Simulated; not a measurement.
Results of a calculation; reference values are marked as such.
Cm LXXXI, configuration [Ne] 3s2 3p4 (the NIST ground configuration).

Code: a radial shooting solver on a logarithmic mesh with Libxc functionals. Model: scalar-relativistic Kohn-Sham, SCAN, spin-unpolarised, spherical densities, finite nucleus; meta-GGA in the generalised Kohn-Sham scheme; Fermi nuclear charge, rms radius 5.8153 fm.

Energy parts (Ry):
total: -45409.6871
kinetic: 57158.5626
electron-nucleus: -105692.6804
Hartree: 3596.1135
exchange-correlation: -471.6829

Orbitals (lengths in bohr, moments of r in powers of bohr; r(max) is where P^2 peaks):
| orbital | occ. | eigenvalue (Ry) | r(max) |
|---|---|---|---|
| 1s | 2 | -10023.50 | 0.007507 |
| 2s | 2 | -2337.938 | 0.04498 |
| 2p | 6 | -2011.446 | 0.03884 |
| 3s | 2 | -929.5050 | 0.1235 |
| 3p | 4 | -835.6614 | 0.1255 |

The highest occupied level is 3p at -11369.8 eV. The density falls to 0.001 e/bohr^3 at r = 0.43 bohr. Summed over all electrons, <r^2> = 0.1466 bohr^2, which gives a Langevin (diamagnetic) susceptibility term of -0.116 x 10^-6 cm^3/mol.

Empty levels of this run are not shown, since the potential may be unsettled where no density lies.

The run behind this needed 0.06 s of wall time on one thread (processor not recorded).
